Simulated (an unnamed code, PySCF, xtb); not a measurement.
Pulling on the Zn1–H2 bond in H2SeZn (SMILES [ZnH][SeH]) (multiplicity 1 held, fragments rigid). Energies count from the point at 1.536 Å.
Geometry at that point (charge 0, multiplicity 1):
```tsv
atom	x (Å)	y (Å)	z (Å)
Zn	-0.7092	-0.5098	-0.8288
H	-1.6137	-1.1646	-1.8828
Se	0.6540	0.5053	0.7407
H	0.6550	-0.7187	1.5618
```

R- and RO- levels are restricted; in cc, def2 and unpolarised 6-31G sets they are followed outwards from rest. Levels need not reach the same state.

Frozen-core correlation. Filled d and f shells under p-block atoms count as core. Rows in 3-21G carry no dispersion term and start afresh at each structure; the Pople sets are all-electron and without relativity.

The values were computed with the unnamed code (Gaussian orbitals); PySCF for 3-21G rows; xtb for the GFN methods. Each number belongs to the level named beside it. The GFN methods have no spin term and hold the electronic entropy of 300 K.

Problem. One of these levels gives 107.95 kcal/mol for the energy at R = 4.914 Å. Name it.
A) R-HF/3-21G
B) R-CCSD(T)/def2-TZVPP
C) R-B3LYP/def2-TZVPP
D) GFN2-xTB

Solution. C, R-B3LYP/def2-TZVPP. The others give 83.49 (GFN2-xTB), 144.61 (R-HF/3-21G), 65.58 (R-CCSD(T)/def2-TZVPP). This far out on a bond-breaking curve, restricted coupled cluster ends too high or turns over, so the R-CCSD(T) value reflects a failure of the method and is not the bond's true energy.

Doubts at one or more of the structures used: a restricted determinant that unrestricted orbitals would lower (R-HF/3-21G, R-B3LYP/def2-TZVPP, R-CCSD(T)/def2-TZVPP); other coupled-cluster roots lie near (R-CCSD(T)/def2-TZVPP); T1 above 0.05 (R-CCSD(T)/def2-TZVPP).

The unnamed code is a first-principles code.
